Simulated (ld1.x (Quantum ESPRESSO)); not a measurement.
Logarithmic derivatives: Hf (Z = 72), ultrasoft

hafnium, ultrasoft, made with ld1.x (Quantum ESPRESSO) 7.5 (PBEsol, scalar-relativistic). Core [Kr] 4d10 4f14 5s2, reference 5p6 5d2 6s2 6p0. Waves: 6s (bound): rcut 2.10, rcutus 2.80 bohr; 6s channel at 0.8 Ry: rcut 2.10, rcutus 2.80 bohr; 5p (bound): rcut 2.20, rcutus 2.40 bohr; 6p (bound, empty): rcut 2.20, rcutus 2.40 bohr; 5d (bound): rcut 2.65, rcutus 3.30 bohr; 5d channel at 0.25 Ry: rcut 2.65, rcutus 3.30 bohr. Local part: all-electron potential smoothed inside 1.95 bohr (lloc = -1). Core correction: a·sin(br)/r model core inside 2.45 bohr. Augmentation charge: built from norm-conserving waves at rcut, not smoothed further.

The phase is arctan(r·u′/u) with u = r·R(r), unwrapped; energies in Ry, scanned from -5 to 5 Ry. A pole is an energy at which the radial function vanishes at the test radius. The pseudo phase is shifted by a multiple of π to meet the all-electron one at the reference energy, and phase errors are pseudo minus all-electron; the curves can meet again beyond the range given. Levels narrower than the energy grid can be missing from the lists of poles. Where the grid stepped over a known ghost or core level, its pole and its step of π were put in at the level’s energy.

```tsv
channel	radius (bohr)	reference energy (Ry)	poles, all-electron	poles, pseudo	unbroken range about the reference energy with phases within 0.05 rad	phase error 1 Ry above the reference energy (rad)
s	3.60	-0.38	-4.93, 0.44, 4.96	-3.13, 0.44, 4.52	-3.1 to 2.2	+0.000
p	3.60	-0.10	-2.60, 1.36	-2.60, -2.10, 1.77, 3.92	not even at the reference energy	+0.189
d	3.60	-0.20	0.03, 3.11	-0.07, 0.04	below -0.1	-3.103
```

Note: ghost states, extra bound levels that the all-electron valence spectrum of the same l lacks: s at -42.6 eV, d at -0.69 eV (p not tested). A true bound ghost makes a file unfit for plane-wave use. Its overlap operator is not positive definite in a basis up to 400 Ry (lowest eigenvalue p -0.81), so the file is unfit for use: the generalised eigenproblem breaks down once the basis is large enough, and its test numbers describe a broken file.

Phases in the p channel:

| E (Ry) | all-electron | pseudo |
| --- | --- | --- |
| -5.00 | 1.441 | 4.582 |
| -4.48 | 1.432 | 4.574 |
| -3.96 | 1.422 | 4.564 |
| -3.44 | 1.409 | 4.551 |
| -2.92 | 1.386 | 4.530 |
| -2.40 | -1.751 | 1.397 |
| -1.88 | -1.792 | -1.797 |
| -1.36 | -1.843 | -1.839 |
| -0.84 | -1.945 | -1.920 |
| -0.32 | -2.272 | -2.118 |
| 0.20 | -3.882 | -2.967 |
| 0.72 | -4.531 | -4.262 |
| 1.24 | -4.689 | -4.571 |
| 1.76 | -4.776 | -4.709 |
| 2.28 | -4.861 | -4.922 |
| 2.80 | -5.004 | -7.570 |
| 3.32 | -5.560 | -7.787 |
| 3.84 | -7.286 | -7.848 |
| 4.36 | -7.639 | -7.886 |
| 4.88 | -7.745 | -7.918 |

Run time: the run behind this took 1.4 s (wall time) on one thread (processor not recorded).
